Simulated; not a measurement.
All-electron atom: neutral hassium in [Rn] 5f14 6d7 7s1 (not the ground configuration).

Calculated with a radial shooting solver on a logarithmic mesh with Libxc functionals: scalar-relativistic Kohn-Sham, SCAN, spin-unpolarised, spherical densities, finite nucleus; meta-GGA in the generalised Kohn-Sham scheme; Fermi nuclear charge, rms radius 5.97 fm (estimated from 0.836 A^(1/3) + 0.57 fm).

Energy parts (hartree):
total: -42531.3974
kinetic: 54628.8560
electron-nucleus: -111866.3190
Hartree: 15343.6442
exchange-correlation: -637.5784

Orbitals (lengths in bohr, moments of r in powers of bohr):
1s: occ. 2; eigenvalue (hartree) -6405.131; <r> 0.01051
2s: occ. 2; eigenvalue (hartree) -1282.327; <r> 0.04406
2p: occ. 6; eigenvalue (hartree) -987.7925; <r> 0.04358
3s: occ. 2; eigenvalue (hartree) -340.5862; <r> 0.1146
3p: occ. 6; eigenvalue (hartree) -261.3565; <r> 0.1231
3d: occ. 10; eigenvalue (hartree) -209.2694; <r> 0.1133
4s: occ. 2; eigenvalue (hartree) -95.36169; <r> 0.2448
4p: occ. 6; eigenvalue (hartree) -69.63886; <r> 0.2717
4d: occ. 10; eigenvalue (hartree) -49.70686; <r> 0.2807
4f: occ. 14; eigenvalue (hartree) -30.68252; <r> 0.2680
5s: occ. 2; eigenvalue (hartree) -23.61364; <r> 0.4884
5p: occ. 6; eigenvalue (hartree) -15.19880; <r> 0.5596
5d: occ. 10; eigenvalue (hartree) -8.06551; <r> 0.6353
6s: occ. 2; eigenvalue (hartree) -3.75541; <r> 1.031
6p: occ. 6; eigenvalue (hartree) -1.68058; <r> 1.308
5f: occ. 14; eigenvalue (hartree) -1.53058; <r> 0.8011
7s: occ. 1; eigenvalue (hartree) -0.28361; <r> 2.771
6d: occ. 7; eigenvalue (hartree) -0.16772; <r> 2.130

The highest occupied level is 6d at -4.564 eV. The density falls to 0.001 e/bohr^3 at r = 4.57 bohr. The electron density at the nucleus is 2.819e+07 e/bohr^3 (large components only). Summed over all electrons, <r^2> = 81.39 bohr^2, which gives a Langevin (diamagnetic) susceptibility term of -64.5 x 10^-6 cm^3/mol.

Cost: the calculation behind this took 0.21 s of wall time on one thread (processor not recorded).
